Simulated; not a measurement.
Input (CCSD(T)/def2-SVPD):

Input:
```yaml
crystal:
  periodic: [false, false, false]
  atoms:
    - {symbol: Mg, position_ang: [-0.00000000, -0.00000000, -1.24137164]}
    - {symbol: Cl, position_ang: [0.00000000, 0.00000000, 0.87626233]}
basis:
  gaussian:
    orbitals: def2-SVPD
total_charge: 1
magnetization: {spin_polarized: false}
correlation: {method: ccsd_t, electrons: outside_noble_gas}
output: {forces: true}
```

End of the output:

```
cycle   2  -4.58606453 eV  change   -7.2e-2 eV  update   1.4e-2
cycle   3  -4.60819875 eV  change   -2.2e-2 eV  update   9.3e-3
cycle   4  -4.60797079 eV  change    2.3e-4 eV  update   2.9e-3
cycle   5  -4.60648057 eV  change    1.5e-3 eV  update   1.2e-3
cycle   6  -4.60626699 eV  change    2.1e-4 eV  update   4.2e-4
cycle   7  -4.60634704 eV  change   -8.0e-5 eV  update   1.4e-4
cycle   8  -4.60639006 eV  change   -4.3e-5 eV  update   5.4e-5
cycle   9  -4.60638892 eV  change    1.1e-6 eV  update   1.4e-5
cycle  10  -4.60638649 eV  change    2.4e-6 eV  update   4.4e-6
perturbative correction -0.12058680 eV, -0.0044314831 hartree
the calculation of the forces begins
Total energy: -17928.50487221 eV, -658.8604016768 hartree
Atom 0 at    -0.000000    -0.000000    -1.241372 Å, force    -0.000000     0.000000    -0.812933 eV/Å
Atom 1 at     0.000000     0.000000     0.876262 Å, force     0.000000    -0.000000     0.812933 eV/Å
Dipole moment:    -0.000000    -0.000000    -2.222757 e Å
```
